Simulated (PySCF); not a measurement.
The aim was a calculation of CH4Si, charge -1, doublet, at a GFN2-xTB geometry (a state made from the parent by changing its charge; the spin is typed, not shown lowest) (a gas-phase anion, which may not be bound at this level) with CASSCF(7,9)/cc-pVDZ in PySCF.

PySCF was given this input:
```python
from pyscf import gto, scf, mcscf
import numpy

mol = gto.Mole()
mol.atom = '''
    C    -1.159299   -0.053261    0.364355
    Si    0.557141    0.023935   -0.214422
    H    -1.793332    0.790473    0.048519
    H    -1.687932   -0.989355    0.123706
    H     1.388186   -1.084375    0.371460
    H     1.248897    1.267727    0.272097
'''
mol.basis = 'cc-pvdz'
mol.charge = -1
mol.spin = 1
mol.verbose = 3
mol.build()

mf = scf.ROHF(mol)
mf.kernel()
mc = mcscf.CASSCF(mf, 53, 7)
mc.fix_spin_(ss=0.75)
mc.kernel()
occ = numpy.linalg.eigvalsh(mc.fcisolver.make_rdm1(mc.ci, mc.ncas, mc.nelecas))[::-1]
ss = mc.fcisolver.spin_square(mc.ci, mc.ncas, mc.nelecas)[0]
print('natural occupations', occ.round(4), ' <S^2>', round(ss, 4))
```

It wrote (shortened):

```
converged SCF energy = -329.022663882745
Traceback (most recent call last):
  File "input.py", line 23, in <module>
  File "site-packages/pyscf/mcscf/mc1step.py", line 870, in kernel
  File "site-packages/pyscf/mcscf/casci.py", line 878, in check_sanity
AssertionError
```

Q: Diagnose this run.

A: The active space reaches past the basis. The run stops with an error: `AssertionError`. Mend: 9 orbitals.
```diff
 mf.kernel()
-mc = mcscf.CASSCF(mf, 53, 7)
+mc = mcscf.CASSCF(mf, 9, 7)
 mc.fix_spin_(ss=0.75)
```
The mended run converges to -329.09114 Eh.
